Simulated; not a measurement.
Neutral roentgenium, configuration [Rn] 5f14 6d10 7s1 (a chosen configuration; the ground configuration is not known). Method: scalar-relativistic Kohn-Sham, BLYP, spin-polarised, spherical densities, point nucleus; open shells are filled with parallel spins first (spin-orbit coupling, left out, can overturn this in heavy ions); computed with a radial shooting solver on a logarithmic mesh with Libxc functionals.

Normalised radial functions P(r) = r R(r), r in bohr:

| r | 5f down | 6d up |
|---|---|---|
| 0.000616 | 0.0000 | 0.0000 |
| 0.0008416 | 0.0000 | 0.0000 |
| 0.00115 | 0.0000 | 0.0000 |
| 0.001571 | 0.0000 | 0.0001 |
| 0.002146 | 0.0000 | 0.0002 |
| 0.002932 | 0.0000 | 0.0004 |
| 0.004005 | 0.0000 | 0.0009 |
| 0.005471 | 0.0001 | 0.0019 |
| 0.007475 | 0.0002 | 0.0042 |
| 0.01021 | 0.0006 | 0.0090 |
| 0.01406 | 0.0018 | 0.0190 |
| 0.01921 | 0.0053 | 0.0376 |
| 0.02625 | 0.0147 | 0.0698 |
| 0.03586 | 0.0386 | 0.1176 |
| 0.04899 | 0.0939 | 0.1717 |
| 0.06692 | 0.2062 | 0.1988 |
| 0.09143 | 0.3937 | 0.1429 |
| 0.1249 | 0.6220 | -0.0273 |
| 0.1706 | 0.7452 | -0.2252 |
| 0.2331 | 0.5354 | -0.2372 |
| 0.3185 | -0.1033 | 0.0480 |
| 0.4351 | -0.8886 | 0.3659 |
| 0.5944 | -1.2991 | 0.2853 |
| 0.812 | -1.1253 | -0.2084 |
| 1.109 | -0.6585 | -0.6834 |
| 1.516 | -0.2658 | -0.8161 |
| 2.07 | -0.0722 | -0.6539 |
| 2.829 | -0.0124 | -0.3998 |
| 3.864 | -0.0012 | -0.1914 |
| 5.279 | -0.0001 | -0.0693 |
| 7.212 | 0.0000 | -0.0173 |

5f down: eigenvalue -62.780 eV, 1 radial node at r = 0.306 bohr, <r> = 0.730 bohr, 90 % of the charge inside 1.10 bohr. 6d up: eigenvalue -6.365 eV, 3 radial nodes at r = 0.120, 0.306, 0.723 bohr, <r> = 1.87 bohr, 90 % of the charge inside 2.91 bohr.

Cost: the calculation behind this took 0.54 s of wall time on one thread (processor not recorded).
